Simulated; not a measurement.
Harmonic frequencies (cm⁻¹) at PBE0-D4/def2-TZVP from the program: 88, 141, 185, 246, 316, 648, 701, 712, 734, 736, 2197, 2439.

Each molecule was computed in one conformer, which needn't be the lowest.

Question: Which molecule is it?
A. `[Cl][GeH2][Cl]`
B. `[F][GeH]([F])[SeH]`
C. `[OH][Ge]([OH])([F])[F]`
D. `[CH3][Ge]([Cl])([Cl])[Cl]`

Answer: B.

Wall-clock times of runs on species here: PBE0-D4/def2-TZVP vibrational analysis (4 runs), 29 s to 2.7 min each. They ran on 2 to 4 threads of Arm Neoverse V1 or Arm Neoverse V2 (where recorded). Some shared hosts; development build.
